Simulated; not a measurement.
Kinetic energies: the exact non-interacting value of the Kohn-Sham orbitals and orbital-free approximations, in hartree. Species: Zr22+ [Ar]; Tl69+ [Ne] 3s2; Rn3+ [Hg] 6p3; Am33+ [Kr] 4d10 4f14 5s2. Method: non-relativistic Kohn-Sham, LDA (Slater exchange, Perdew-Wang correlation), spin-polarised, spherical densities, point nucleus; computed with a radial shooting solver on a logarithmic mesh with Libxc functionals. Every spin shell is full or empty, so the densities are truly spherical. Functionals are evaluated on that one density, not self-consistently.

functional	Zr22+	Tl69+	Rn3+	Am33+
exact	3243.44	13005.9	21852.5	27188.4
Thomas-Fermi	3025.4	12165	20870	25986
von Weizsacker	1614.5	6886.4	7545.5	9288.4
TF + vW	4639.9	19052	28415	35275
TF + vW/9	3204.8	12930	21708	27018
TF + vW/5	3348.3	13543	22379	27844
LKT	4001.4	16386	25236	31370
DePristo-Kress	3226.9	13008	21811	27142
Ernzerhof	3219.7	13000	21752	27075

Timing: 4 timed runs behind this needed 0.14 to 0.43 s of wall time each, on one thread (processor not recorded).
